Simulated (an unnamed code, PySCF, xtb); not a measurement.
Complex: HF (SMILES F) (first 2 atoms) with CHF3 (SMILES FC(F)F); geometry from B3LYP-D3(BJ)/def2-TZVP, rigid monomers moved along the line of their centres of mass till H2···F3 is 3.65 Å.
(charge 0, multiplicity 1):
```xyz
7

F      0.25024     0.23257    -0.14423
H     -0.02466     0.91422     0.42293
F     -0.24386     1.08354     4.06256
C      0.14042    -0.09163     4.62735
F     -0.89946    -0.57476     5.31064
F      1.13421     0.17109     5.47876
H      0.45858    -0.78484     3.85007
```

Monomers are frozen at their geometry in the pair; levels with a basis set take the counterpoise correction. Rows marked so take none.

Cores are frozen in the correlated methods. Rows in 3-21G carry no dispersion term and start afresh at each structure.

The values were computed with the unnamed code (Gaussian basis) for Hartree–Fock, density functionals and correlated methods; PySCF for 3-21G rows; xtb for the GFN methods. Values without a source in brackets are computed.

Q: What interaction energy does GFN1-xTB give?

A: -20 meV

The unnamed code is an electronic-structure program.
